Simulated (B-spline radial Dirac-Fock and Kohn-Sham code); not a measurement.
Th²⁰⁺: scattering cross sections and density moments

System: thorium as Th²⁰⁺, configuration 1s2 2s2 2p6 3s2 3p6 3d10 4s2 4p6 4d10 4f14 5s2 5p6 5d2.

Level of theory: Dirac-Fock densities; a radial finite-basis atomic code.

* Sum of ⟨r⟩: 22.04 bohr
* Sum of ⟨r²⟩: 11.40 bohr²
* Sum of ⟨1/r⟩: 739.90 per bohr
* Langevin diamagnetic susceptibility: -9.03 × 10⁻⁶ cm³/mol
* Lamb shielding (α²/3)Σ⟨1/r⟩: 13130 ppm

Coherent scattering is the Thomson cross section weighted by f₀², without anomalous dispersion; incoherent scattering is Klein-Nishina weighted by S. The Lamb formula is the non-relativistic shielding expression. Electron correlation is left out. A dash stands where the photon energy is too low for the impulse approximation behind that column.

```
hν (keV)  coherent (b)  incoherent (b)  incoherent per electron (b)
       1          3234               –                            –
       2          3161               –                            –
      10          1898           7.701                        0.110
 17.4793          1120           13.28                        0.190
      30         570.8           19.25                        0.275
     200         27.43           25.52                        0.365
     500         5.094           19.52                        0.279
    1000         1.344           14.57                        0.208
```

Incoherent scattering overtakes coherent scattering between 200 and 500 keV.

Values without a named source are computed, but for edge energies of neutral atoms, which are taken from tables.
